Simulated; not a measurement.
`[CH3][Nb]([F])(=[S])[Cl]` and `[CH3][Nb]([F])([F])=[S]` differ in one atom or group.

PBE0-D4/def2-TZVP geometries, multiplicity 1.

Elements past krypton have def2 core potentials.

```csv
property,`[CH3][Nb]([F])(=[S])[Cl]`
HOMO energy (B3LYP/def2-TZVPP) / eV,-7.87
size of the dipole moment (PBE/def2-TZVPP) / D,2.00
HOMO–LUMO gap (ωB97M-V/def2-TZVPP) / eV,9.49
size of the dipole moment (ωB97M-V/def2-TZVPP) / D,2.07
LUMO energy (ωB97M-V/def2-TZVPP) / eV,-0.72
HOMO energy (PBE0/def2-TZVPP) / eV,-8.12
```

Problem. Give the same properties after the change, and the shifts. (Best estimate.)

Solution. Computed: 
| property | `[CH3][Nb]([F])([F])=[S]` | shift |
| --- | --- | --- |
| HOMO energy (B3LYP/def2-TZVPP) / eV | -7.84 | 0.03 |
| size of the dipole moment (PBE/def2-TZVPP) / D | 2.16 | 0.16 |
| HOMO–LUMO gap (ωB97M-V/def2-TZVPP) / eV | 9.81 | 0.32 |
| size of the dipole moment (ωB97M-V/def2-TZVPP) / D | 2.25 | 0.18 |
| LUMO energy (ωB97M-V/def2-TZVPP) / eV | -0.39 | 0.33 |
| HOMO energy (PBE0/def2-TZVPP) / eV | -8.09 | 0.03 |

Dipoles are sizes alone; their direction can turn.

B3LYP here is the variant with VWN-RPA as its local correlation; programs differ in this.

Wall-clock times of runs on species here (8 atoms): PBE0-D4/def2-TZVPP single point (2 runs), 3.4 to 4 s each; B97M-V/def2-TZVPP single point (2 runs), 11 to 13 s each; PBE0-D4/def2-TZVP relaxation (2 runs), 20 to 27 s each; PBE0-D4/def2-TZVP vibrational analysis (2 runs), 1.8 to 2.2 min each. They ran on 4 threads of Arm Neoverse V1. The hosts were shared, and the program was a development build.
